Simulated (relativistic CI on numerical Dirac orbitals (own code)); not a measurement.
**Electric-dipole transitions in Hs LII**

These numbers are calculated, not measured: Dirac-Coulomb-Breit CI, KLI orbitals optimised for each configuration, model QED (radiative potential, 1s self-energy scaled to tabulated hydrogen-like ionisation energies), unscaled Slater integrals (own radial code, finite nucleus).

Configurations in the expansion (outside the closed core [Ar] 3d10): 4s²4p⁶4d¹⁰4f¹¹, 4s²4p⁶4d⁹4f¹², 4s²4p⁶4d¹⁰4f¹⁰5s, 4s²4p⁶4d⁸4f¹³, 4s²4p⁶4d¹⁰4f⁹5s², 4s²4p⁵4d¹⁰4f¹², 4s²4p⁶4d¹⁰4f¹⁰5p, 4s²4p⁶4d¹⁰4f¹⁰5d, 4s²4p⁴4d¹⁰4f¹³, 4s4p⁶4d¹⁰4f¹², 4s²4p⁵4d⁹4f¹³, 4p⁶4d¹⁰4f¹³, 4s4p⁶4d⁹4f¹³, 4s4p⁵4d¹⁰4f¹³, 4s4p⁶4d¹⁰4f¹¹5s, 4p⁶4d¹⁰4f¹²5s. Levels of other configurations are missing.

```
λ vac (nm)                        Lower                       Upper   A (s⁻¹)  log gf  S velocity/length
    2.4693   4s²4p⁶4d¹⁰4f¹¹ ⁴I°15/2 [1]  4s²4p⁶4d⁹4f¹² ⁴H13/2 [149]  7.24e+12    0.97               0.88
    2.4749   4s²4p⁶4d¹⁰4f¹¹ ²H°11/2 [3]   4s²4p⁶4d⁹4f¹² ²G9/2 [181]  3.71e+12    0.53               0.90
    2.4823   4s²4p⁶4d¹⁰4f¹¹ ²H°11/2 [3]   4s²4p⁶4d⁹4f¹² ⁴G9/2 [176]  1.98e+12    0.26               0.91
    2.5073    4s²4p⁶4d¹⁰4f¹¹ ²G°9/2 [2]   4s²4p⁶4d⁹4f¹² ²F7/2 [140]  5.08e+12    0.58               0.90
    2.5140    4s²4p⁶4d¹⁰4f¹¹ ²F°7/2 [6]   4s²4p⁶4d⁹4f¹² ⁴P5/2 [193]  1.51e+12   -0.07               0.94
    2.5181    4s²4p⁶4d¹⁰4f¹¹ ²D°5/2 [5]   4s²4p⁶4d⁹4f¹² ²P3/2 [180]  3.99e+12    0.18               0.97
    2.5311    4s²4p⁶4d¹⁰4f¹¹ ²D°5/2 [5]   4s²4p⁶4d⁹4f¹² ²F7/2 [168]  7.42e+11   -0.24               1.09
    2.5434    4s²4p⁶4d¹⁰4f¹¹ ²G°9/2 [2]   4s²4p⁶4d⁹4f¹² ²G9/2 [121]  3.83e+12    0.57               1.00
    2.5521    4s²4p⁶4d¹⁰4f¹¹ ²F°7/2 [6]   4s²4p⁶4d⁹4f¹² ²F7/2 [168]  2.54e+12    0.30               1.01
    2.5662    4s²4p⁶4d¹⁰4f¹¹ ²P°3/2 [4]   4s²4p⁶4d⁹4f¹² ²P3/2 [120]  2.61e+12    0.01               0.99
    2.5820   4s²4p⁶4d¹⁰4f¹¹ ²H°11/2 [3]  4s²4p⁶4d⁹4f¹² ²H11/2 [118]  3.11e+12    0.57               0.99
    2.5847    4s²4p⁶4d¹⁰4f¹¹ ²P°3/2 [4]   4s²4p⁶4d⁹4f¹² ²P1/2 [119]  2.56e+12   -0.29               0.93
    2.5890   4s²4p⁶4d¹⁰4f¹¹ ⁴I°15/2 [1]   4s²4p⁶4d⁹4f¹² ⁴I15/2 [95]  2.57e+12    0.62               0.98
    2.6061   4s²4p⁶4d¹⁰4f¹¹ ⁴F°7/2 [10]   4s²4p⁶4d⁹4f¹² ²F7/2 [191]  1.10e+12   -0.05               1.00
    2.6119   4s²4p⁶4d¹⁰4f¹¹ ⁴I°13/2 [7]  4s²4p⁶4d⁹4f¹² ²I13/2 [160]  8.43e+11    0.08               0.97
    2.6249    4s²4p⁶4d¹⁰4f¹¹ ²H°9/2 [8]   4s²4p⁶4d⁹4f¹² ⁴G9/2 [176]  7.42e+11   -0.12               1.02
    2.6462    4s²4p⁶4d¹⁰4f¹¹ ²P°3/2 [4]    4s²4p⁶4d⁹4f¹² ²D5/2 [92]  1.40e+12   -0.06               1.02
    2.6496  4s²4p⁶4d¹⁰4f¹¹ ²I°11/2 [17]  4s²4p⁶4d⁹4f¹² ⁴H11/2 [192]  8.55e+11    0.03               0.98
    2.6559    4s²4p⁶4d¹⁰4f¹¹ ²D°5/2 [5]   4s²4p⁶4d⁹4f¹² ²F7/2 [106]  1.08e+12   -0.04               1.06
    2.6688    4s²4p⁶4d¹⁰4f¹¹ ²G°9/2 [2]   4s²4p⁶4d⁹4f¹² ⁴G11/2 [71]  6.16e+11   -0.10               1.10
```

Terms are leading LS components. Brackets give the number of a level in order of energy, since labels repeat. The list gives strong lines, with weight on those to low levels, among the lowest 200 of 2710 levels, so that lines to higher ones, which can be the strongest, are missing. Levels whose partners in the same complex of configurations lie outside the list can be far off, and so can their lines. Rates are taken at the computed energies, electric ones in the length gauge. A velocity-to-length ratio far from 1 marks an uncertain rate.

At this charge energies of transitions that change n are usually good to better than 1 %, and those within a shell (Δn = 0) to a few per cent.

LS names give the leading component of a level, which can be under half, so a name can repeat, a term be missing and a line seem to break the LS rules.

The calculation behind this took 2.1 s on one thread (processor not recorded).
